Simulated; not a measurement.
F+, configuration 1s1 2s2 2p4 3d1 (not the ground configuration). All-electron calculation, non-relativistic Kohn-Sham, BLYP, spin-polarised, spherical densities, point nucleus; open shells are filled with parallel spins first. Program: a radial shooting solver on a logarithmic mesh with Libxc functionals.

Normalised radial functions P(r) = r R(r), r in bohr:

```
   r/bohr * 2p down (the largest magnitude, 1.03, reaches the edge; | marks zero)
 0.005564 *
 0.007187 *
  0.00921 *
   0.0119 *
  0.01537 *
  0.01969 |*
  0.02544 |*
  0.03286 |*
  0.04211 | *
  0.05439 |  *
  0.07026 |    *
  0.09076 |       *
   0.1163 |           *
   0.1502 |                 *
   0.1941 |                        *
   0.2487 |                                *
   0.3213 |                                         *
    0.415 |                                                 *
   0.5318 |                                                      *
   0.6869 |                                                      *
   0.8874 |                                                *
    1.137 |                                      *
    1.469 |                         *
    1.897 |              *
    2.431 |      *
    3.141 | *
    4.057 |*
    5.199 *
    6.716 *
    8.675 *
    11.12 *
    14.36 *
```

2p down: eigenvalue -44.864 eV, 0 radial nodes, <r> = 0.848 bohr, 90 % of the charge inside 1.43 bohr.

Run time: the calculation behind this took 0.14 s (wall time) on one thread of Arm Neoverse N1. The host was shared, so the time is rough.
